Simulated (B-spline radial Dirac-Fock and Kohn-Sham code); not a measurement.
# Subshell cross sections of Rf⁴⁺, photon energy 300 eV

System: rutherfordium as Rf⁴⁺, [Rn] 5f14 (predicted ground configuration).

Input of the calculation (task.json; shells as n, l, electrons):

```json
{"items": [{
  "Z": 104,
  "q": 4,
  "cfg": [[1, 0, 2], [2, 0, 2], [2, 1, 6], [3, 0, 2], [3, 1, 6], [3, 2, 10], [4, 0, 2], [4, 1, 6], [4, 2, 10], [4, 3, 14], [5, 0, 2], [5, 1, 6], [5, 2, 10], [5, 3, 14], [6, 0, 2], [6, 1, 6]],
  "A": 267,
  "rrms": 5.9532,
  "do": ["binding", "quiet", "photo", "scan"],
  "hv": [37.7, 96.4, 122.0, 161.0, 169.0, 282.0, 300, 1253.6, 5020.0, 6000, 12000, 17479.3, 30000, 40000, 47900.0, 150000]
}]}
```

Command: `python xray_run.py task.json out`

Level of theory: independent-particle photoionisation in a Dirac-Hartree-Slater potential with a Latter tail, all multipoles, thresholds from Dirac-Fock ΔSCF; a radial finite-basis atomic code. The asymmetry parameter β is from the dipole term alone. Kinetic energies are from the vacuum level.

The last column is dσ/dΩ = σ/(4π) · [1 + β P₂(cos θ)] at θ = 90° from the polarisation vector of linearly polarised light.

| subshell | electrons | binding (eV) | kinetic (eV) | σ (kb) | β | dσ/dΩ (kb/sr) |
| --- | --- | --- | --- | --- | --- | --- |
| O4 (5d3/2) | 4 | 238.4 | 61.65 | 192 | 1.19 | 6.17 |
| O5 (5d5/2) | 6 | 219.9 | 80.13 | 218 | 0.54 | 12.6 |
| O6 (5f5/2) | 6 | 64.12 | 235.9 | 48.4 | -0.64 | 5.09 |
| O7 (5f7/2) | 8 | 61.22 | 238.8 | 75.3 | -0.94 | 8.81 |
| P1 (6s) | 2 | 127.0 | 173.0 | 26.1 | -0.31 | 2.40 |
| P2 (6p1/2) | 2 | 95.22 | 204.8 | 36.4 | 0.80 | 1.74 |
| P3 (6p3/2) | 4 | 72.73 | 227.3 | 61.0 | -0.30 | 5.59 |

Branching ratios of the spin-orbit partners (statistical value in brackets): 5d 1.14 (1.50), 5f 1.56 (1.33), 6p 1.68 (2.00).
